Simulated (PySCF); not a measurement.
iodine monochloride (ClI), singlet, geometry from GFN2-xTB (core potentials on I).

Here is a job for PySCF.
```python
from pyscf import gto, scf, dft

mol = gto.M(
    atom='''
Cl   -0.000000   -0.000000   -1.746255
I     0.000000    0.000000    0.560119
''',
    basis='def2-svpd',
    ecp={'I': 'def2-svpd'},
    charge=0,
    spin=0,
    verbose=4,
)

mf = dft.RKS(mol)
mf.xc = 'b3lyp5'
mf.grids.atom_grid = (99, 590)
mf.grids.prune = None
mf.kernel()
```

Q: What does this run give for the nuclear repulsion energy, HOMO-LUMO gap, total energy?

A: 
```yaml
nuclear_repulsion_energy: 97.5125 Eh
HOMO-LUMO gap: 3.77 eV
total_energy: -757.7018 Eh
```
